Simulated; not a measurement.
The numbers below are computed, except where a source is named.
Q: Species: Am VII. Configuration: [Rn] 5f3. Code: a radial shooting solver on a logarithmic mesh with Libxc functionals. Model: Dirac Kohn-Sham, PBEsol, spin-unpolarised, spherical densities, point nucleus; open shells are shared between the two j in proportion to 2j + 1.

Spin-orbit splittings of the eigenvalues, e(l+1/2) - e(l-1/2), with zeta = 2 splitting/(2l+1) and mean radii in bohr:

| shell | occ. | splitting (eV) | zeta (eV) | <r> j=l-1/2 | <r> j=l+1/2 |
|---|---|---|---|---|---|
| 2p | 6 | 4496 | 2998 | 0.04333 | 0.05399 |
| 3p | 6 | 1045 | 696.6 | 0.1314 | 0.1505 |
| 3d | 10 | 207.9 | 83.16 | 0.1295 | 0.1351 |
| 4p | 6 | 277.1 | 184.7 | 0.3015 | 0.3388 |
| 4d | 10 | 50.37 | 20.15 | 0.3342 | 0.3451 |
| 4f | 14 | ? | ? | 0.3312 | 0.3365 |
| 5p | 6 | 68.94 | 45.96 | 0.6470 | 0.7248 |
| 5d | 10 | 10.47 | 4.189 | 0.7980 | 0.8239 |
| 5f | 3 | 1.594 | 0.4554 | 1.092 | 1.110 |
| 6p | 6 | 14.18 | 9.455 | 1.420 | 1.590 |

Estimate the 4f splitting.

A: 13.50 eV (zeta = 3.857 eV).

Time and hardware: the calculation behind this took 0.22 s on one thread (processor not recorded).
